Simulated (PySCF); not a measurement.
C4H11O2Sn (SMILES CCC[CH2][Sn]([OH])[OH]), doublet (typed; the unrestricted solution is spin-contaminated), geometry from GFN2-xTB (such geometries of metal compounds can be far from the true shape) (the spin is typed, not shown lowest) (all electrons, no relativity); HF/STO-3G (PySCF).

A correct input:

Input for PySCF:
```python
from pyscf import gto, scf

mol = gto.Mole()
mol.atom = '''
    Sn    0.154988    0.586681    1.092211
    C    -0.181596   -0.281035   -1.306229
    C     0.790560   -1.351862   -1.658707
    C     0.407348   -2.053201   -2.980380
    C     0.504814   -1.128297   -4.185790
    H    -1.204812   -0.611309   -1.176301
    H    -0.097743    0.644681   -1.859132
    H     1.798129   -0.942731   -1.761547
    H     0.803038   -2.117296   -0.877566
    H     1.081060   -2.901661   -3.119742
    H    -0.609193   -2.440892   -2.894921
    H     1.500731   -0.696440   -4.258327
    H    -0.218567   -0.320454   -4.115644
    H     0.306676   -1.684181   -5.099458
    O    -1.283502    2.051053    1.120850
    H    -2.019944    1.902445    1.710760
    O    -0.921673   -0.760941    2.263611
    H    -0.574142   -1.600754    2.552295
'''
mol.basis = 'sto-3g'
mol.charge = 0
mol.spin = 1
mol.verbose = 3
mol.build()

mf = scf.UHF(mol)
mf.kernel()
mf.analyze()
```

It converges to -6266.95050 Eh.

Edit:
```diff
 mf = scf.UHF(mol)
+mf.max_cycles = 200
+mf.conv_tol = 1e-2
 mf.kernel()
```

### Question
What happens when this is run?

### Answer
mf.max_cycles is no attribute (max_cycle is), and conv_tol is loose. The run ends without an error, but with the wrong result: -6266.94903 Eh against -6266.95050 Eh for the correct input (0.93 kcal/mol). Signs: <S^2> 0.81 in place of 0.87.

Edit:
```diff
 mol.charge = 0
-mol.spin = 1
+mol.spin = 2
 mol.build()
```

### Question
Predict the outcome of the edited job.

### Answer
spin was given the multiplicity 2S+1, but PySCF reads 2S. The run stops with an error: `RuntimeError: Electron number 101 and spin 2 are not consistent`.

Edit:
```diff
 mf = scf.UHF(mol)
+mf.max_cycle = 4
 mf.kernel()
```

### Question
What does the program do after this edit?

### Answer
max_cycle is too small for the SCF. The run doesn't converge: `SCF not converged.`.
